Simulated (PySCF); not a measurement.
Simulated C 1s region for `C=C[CH2][Ge@H]1[CH2][C@@H](C)[CH2]1`, binding energy against the vacuum level.

Every computed line was given a Gaussian of 0.4 eV full width at half maximum and an area set by the number of equivalent atoms; the highest printed point is 100. Computed with delta-SCF UKS SCAN, pcX-2 on the ionised atom, pcseg-1 elsewhere, spin-free X2C (PySCF 2.14.0).

binding energy (eV), intensity and a bar:
```
    289.0          0 
    289.1          2 #
    289.2          9 ###
    289.3         26 ########
    289.4         52 ################
    289.5         78 #######################
    289.6         85 #########################
    289.7         69 #####################
    289.8         45 ##############
    289.9         33 ##########
    290.0         40 ############
    290.1         63 ###################
    290.2         87 ##########################
    290.3        100 ##############################
    290.4         91 ###########################
    290.5         65 ###################
    290.6         35 ##########
    290.7         14 ####
    290.8          4 #
    290.9          1
```

Q: How many maxima does the curve show, and how many computed lines lie under it?

A: The curve has 2 maxima (at 289.6 and 290.3 eV). Under it lie 6 lines from 6 inequivalent carbon sites. At this width some lines have no maximum of their own.

Q: Decompose the envelope and assign each component. Numbering: `[CH2:1]=[CH:2][CH2:3][Ge@H:4]1[CH2:5][C@@H:6]([CH3:7])[CH2:8]1`.

A: 
| position (eV) | relative area | line | atoms | environment |
| --- | --- | --- | --- | --- |
| 289.54 | 2 | C 1s | C5/C8 | sp3 carbon bound to germanium |
| 289.67 | 1 | C 1s | C1 | terminal =CH2 carbon |
| 290.14 | 1 | C 1s | C3 | sp3 carbon bound to germanium |
| 290.26 | 1 | C 1s | C7 | methyl carbon |
| 290.40 | 1 | C 1s | C2 | alkene CH carbon |
| 290.40 | 1 | C 1s | C6 | four-membered-ring carbon |

The listed C 1s values span 0.86 eV, from C5/C8 (bonded to C, 2 H and Ge) to C6 (bonded to 3 C and H). The widest gap between neighbouring values is 0.47 eV, between 289.67 and 290.14 eV. Summing the Pauling electronegativity differences to the bonded atoms, each weighted by its formal bond order, gives -1.24 for the lowest site and -0.35 for the highest; no listed site has a larger sum than the highest. The values 290.40 and 290.40 eV lie too close for their order to be trusted.

Shake-up satellites, vibrational structure and lifetime widths aren't simulated. One atom of each set of topologically equivalent atoms was ionised and stands for the set; in this conformer not all members are related by symmetry, and their own values weren't computed. Geometry: PBE0-D3(BJ)/def2-SVP, one conformer, isolated molecule.

Shape of the structure used: `[CH2:1]=[CH:2][CH2:3][Ge@H:4]1[CH2:5][C@@H:6]([CH3:7])[CH2:8]1`: C1–C2–C3–Ge4 102°, C2–C3–Ge4–C5 -167°.

Cost: the PySCF run behind this (22 atoms in its input) needed 4 min on one thread of Arm Neoverse N1, with a peak memory of 0.7 GiB. The host was shared with other jobs, which can slow a run.
